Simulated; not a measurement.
Input:
A basis named .json is the Basis Set Exchange file of that set.

Input:
```yaml
crystal:
  periodic: [false, false, false]
  atoms:
    - {symbol: Sb, position_ang: [-0.00000000, -0.00000000, -0.03312522]}
    - {symbol: H, position_ang: [0.00000000, 0.00000000, 1.68938604]}
basis:
  gaussian:
    orbitals: def2-TZVPPD.json
magnetization: {spin_polarized: true, initial_magnetization: 2}
correlation: {method: ccsd_t, electrons: outside_noble_gas}
```

Question: What final total energy does it print?

Answer: -239.94438 Eh (CCSD(T)/def2-TZVPPD). The basis has 73 functions.
